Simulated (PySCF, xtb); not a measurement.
C₂H₇N₂, SMILES [NH]CCN, multiplicity 2. Other conformers were not sampled.

Harmonic wavenumbers (cm⁻¹) from GFN2-xTB run with xtb 6.7.1 at its own minimum, in rising order: 95, 199, 259, 291, 460, 740, 897, 930, 999, 1076, 1114, 1130, 1180, 1237, 1260, 1307, 1356, 1390, 1477, 1563, 2750, 2811, 2853, 2949, 3333, 3390, 3422.

Problem. What does PBE0-D3(BJ)/def2-SVP run with PySCF give at its own minimum? (The exact figures need the calculation; the answer reports its results.)

Solution. 143, 217, 237, 301, 481, 779, 836, 960, 1016, 1113, 1132, 1140, 1207, 1296, 1324, 1378, 1424, 1433, 1495, 1638, 2963, 2970, 3051, 3075, 3414, 3540, 3625. Paired by order, the mean absolute difference is 70 cm⁻¹ and the zero-point energies are 57.9 and 60.3 kcal/mol.
